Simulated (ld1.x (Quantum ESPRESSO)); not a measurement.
# Plane-wave convergence, TM potential for Fe (Z = 26)

```json
{"Element": "iron (Fe)", "Generator": "ld1.x (Quantum ESPRESSO) 7.5", "Type": "norm-conserving Troullier–Martins (Kleinman–Bylander form)", "Functional": "BP86", "Relativity": "scalar-relativistic", "Frozen core": "[Ar]", "Valence charge": "8", "Reference configuration": "3d6 4s2 4p0", "Partial waves": "4s (bound): rc 1.85 bohr; 4p (bound, empty): rc 3.60 bohr; 3d (bound): rc 0.90 bohr", "Local potential": "all-electron potential smoothed inside 2.85 bohr (lloc = -1)", "Core correction": "a·sin(br)/r model core inside 0.90 bohr"}
```

The pseudo-atom Hamiltonian at the reference potential is diagonalised in spherical Bessel functions j_l(qr) that vanish at 20 bohr, with q² up to the cutoff. All-electron valence levels (Ry): 4s -0.4013, 4p -0.1045, 3d -0.5620.

Q: How do the lowest levels (Ry) of each channel move with the cutoff, and are there ghosts?

A:

```csv
cutoff (Ry),s #1,s #2,p #1,p #2,d #1,d #2,f #1,f #2,Σ f·Δε (mRy)
8,-0.3953,0.0010,-0.1044,0.0399,0.0535,0.1399,0.1054,0.2376,3704.7
25,-0.4006,0.0006,-0.1045,0.0399,0.0533,0.1389,0.1054,0.2376,3693.1
50,-0.4012,0.0005,-0.1045,0.0399,0.0526,0.1344,0.1054,0.2376,3687.8
100,-0.4013,0.0005,-0.1045,0.0399,-0.1458,0.0577,0.1054,0.2376,2497.3
180,-0.4013,0.0005,-0.1045,0.0399,-0.5476,0.0555,0.1054,0.2376,86.3
400,-0.4013,0.0005,-0.1045,0.0399,-0.5620,0.0555,0.1054,0.2376,0.0
```

Result: no extra level below or beside the all-electron valence levels (s, p, d, f tested); 10 mRy is reached at 230 Ry and 1 mRy at 300 Ry.

Its largest configuration-test error is -2168 meV.

The calculation behind this took 2 s of wall time on one thread (processor not recorded).
